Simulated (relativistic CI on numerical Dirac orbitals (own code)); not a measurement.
A reference radial Dirac CI calculation of Pu gave the lowest total energy -29586.64073 Ha in 25 SCF steps, from this input:

```
atom Pu  Z=94  charge=0  electrons=94
nucleus A=244  rms_radius_fm=5.8948
hamiltonian dirac-coulomb  breit=on  qed=on  c_scale=1
orbitals kli  potential=per-configuration
slater_scale 1
correlation none
mixing on
grid step=0.0125 r_max=323.6
scf mixing=0.4 start=green max_iterations=150 tolerance=2e-08 node_fill=0.05
configurations
  [Rn] 5f6 7s2
end
```

One setting was then changed, and the output read:

```
SCF 1: [Rn] 5f6 7s2
 iter      energy (Ha)   residual   last orbital (Ha)
    1    -29638.125234   1.95e+00     -0.21951
    2    -29643.391965   1.61e+00     -0.17207
    3    -29654.015756   7.52e-01     -0.34712
    4    -29655.563269   2.87e-01     -0.33714
    5    -29655.600571   2.64e-01     -0.33739
    6    -29655.787361   2.88e-02     -0.33324
    7    -29655.787649   2.62e-02     -0.33353
    8    -29655.787244   2.69e-02     -0.33366
    9    -29655.792954   5.76e-03     -0.33319
   10    -29655.792645   7.47e-03     -0.33313
   11    -29655.792596   7.64e-03     -0.33382
   12    -29655.793680   1.65e-03     -0.33526
   13    -29655.794056   4.92e-04     -0.33539
   14    -29655.793905   2.82e-04     -0.33578
   15    -29655.793916   1.48e-04     -0.33583
   16    -29655.793908   3.86e-05     -0.33586
   17    -29655.793910   2.48e-05     -0.33586
   18    -29655.793908   1.22e-05     -0.33587
   19    -29655.793907   1.08e-06     -0.33587
   20    -29655.793907   5.79e-07     -0.33587
   21    -29655.793907   9.00e-08     -0.33587
   22    -29655.793907   1.30e-08     -0.33587
orbital energies (Ha): 5d3/2 -4.2517  5d5/2 -3.9129  6s -1.9819  6p1/2 -1.2926  6p3/2 -0.9312  7s -0.3359  5f5/2 -0.2831  5f7/2 -0.2471
configuration averages (Ha): Dirac-Coulomb, Breit, QED
  5f6                         -29655.793907   40.657821   28.741736
levels: no., configuration, term, J, E (cm-1), weight
   1 5f6                    7F   0                0.0  0.66
   2 5f6                    7F   1             1413.0  0.77
   3 5f6                    7F   2             3153.7  0.86
   4 5f6                    7F   3             4920.7  0.90
   5 5f6                    7F   4             6621.4  0.91
   6 5f6                    7F   5             8206.5  0.88
   7 5f6                    7F   6             9585.5  0.80
   8 5f6                    3P   0            11442.3  0.33
   9 5f6                    5D   1            15091.8  0.61
  10 5f6                    5L   6            18301.9  0.56
  11 5f6                    5D   2            18942.1  0.78
  12 5f6                    5L   7            21202.2  0.76
  13 5f6                    5G   2            21305.7  0.65
  14 5f6                    5G   3            21862.5  0.46
lowest total energy -29586.639809 Ha
end: converged
```

**Question.** Which setting was changed?
A. grid step
B. Breit term
C. QED terms
D. speed of light

**Answer.** A. The grid step 0.04.
